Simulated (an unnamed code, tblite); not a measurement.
M(CO)Me with several metals: gap (eV) at several levels, gas phase, relaxed structures; the unnamed code, xTB through tblite. Core potentials for Ag, Au in the def2 sets, no spin–orbit coupling. Names give formal oxidation states. The structures are stationary points that may keep the symmetry of their start.

```tsv
species	state	geometry	GFN1-xTB	PBE-D4/def2-SVP	PBE-D4/def2-TZVPD	r2SCAN-D4/def2-TZVP	PBE0-D4/def2-TZVP	PBE0-D4/def2-TZVPD
Au(CO)Me (C2H3AuO)	singlet	PBE0-D4/def2-SVP	1.92	3.60	3.59	3.99	5.53	5.50
Cu(CO)Me (C2H3CuO)	singlet	PBE-D4/def2-SVP	1.34	2.39	2.44	2.74	4.35	4.29
```

**Question.** Estimate the rows for Ag(CO)Me (C2H3AgO) (singlet, PBE-D4/def2-SVP geometry).

**Answer.** 
```csv
species,state,geometry,GFN1-xTB,PBE-D4/def2-SVP,PBE-D4/def2-TZVPD,r2SCAN-D4/def2-TZVP,PBE0-D4/def2-TZVP,PBE0-D4/def2-TZVPD
Ag(CO)Me (C2H3AgO),singlet,PBE-D4/def2-SVP,0.95,2.15,2.25,2.53,4.11,4.11
```

Over the 3 species that have every level, the mean is 1.40 at GFN1-xTB, 2.71 at PBE-D4/def2-SVP, 2.76 at PBE-D4/def2-TZVPD, 3.09 at r2SCAN-D4/def2-TZVP, 4.66 at PBE0-D4/def2-TZVP, 4.63 at PBE0-D4/def2-TZVPD. Orbital gaps grow with the share of exact exchange and aren't one observable across functionals.

Hardware: 48 timed runs behind this (inputs of 7 atoms), on 1 to 4 threads of various Arm Neoverse and Intel Xeon processors. The unnamed code was a development build.
